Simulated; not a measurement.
All-electron atom: Cm LXVIII in [Ar] 3d10 4s1 (the NIST ground configuration).

Calculated with a radial shooting solver on a logarithmic mesh with Libxc functionals: Dirac Kohn-Sham, PBE, spin-unpolarised, spherical densities, point nucleus.

Energy parts (Ry):
| part | energy |
|---|---|
| total | -54521.0975 |
| kinetic | 70357.3867 |
| electron-nucleus | -132220.2351 |
| Hartree | 8034.3610 |
| exchange-correlation | -692.6101 |

Orbitals (lengths in bohr, moments of r in powers of bohr; r(max) is where P^2 peaks):
orbital,occ.,eigenvalue (Ry),r(max),<1/r>,<r^2>,small-component weight
1s1/2,2,-9782.839,0.007483,133.4,0.0002308,1.41e-01
2s1/2,2,-2115.074,0.04532,34.11,0.003362,3.37e-02
2p1/2,2,-2054.485,0.03195,33.94,0.002294,3.38e-02
2p3/2,4,-1703.660,0.04139,24.01,0.003441,2.81e-02
3s1/2,2,-761.6135,0.1271,12.60,0.02103,1.21e-02
3p1/2,2,-735.2413,0.1172,12.47,0.01874,1.20e-02
3p3/2,4,-649.5791,0.1351,9.838,0.02415,1.04e-02
3d3/2,4,-610.6726,0.1032,9.708,0.01783,1.02e-02
3d5/2,6,-593.3774,0.1078,9.204,0.01924,9.85e-03
4s1/2,1,-381.1735,0.2655,6.143,0.07986,5.69e-03

The highest occupied level is 4s1/2 at -5186.1 eV. Summed over all electrons, <r^2> = 0.4683 bohr^2, which gives a Langevin (diamagnetic) susceptibility term of -0.371 x 10^-6 cm^3/mol. The density falls to 0.001 e/bohr^3 at r = 0.64 bohr.

Timing: the calculation behind this needed 0.06 s of wall time on one thread (processor not recorded).
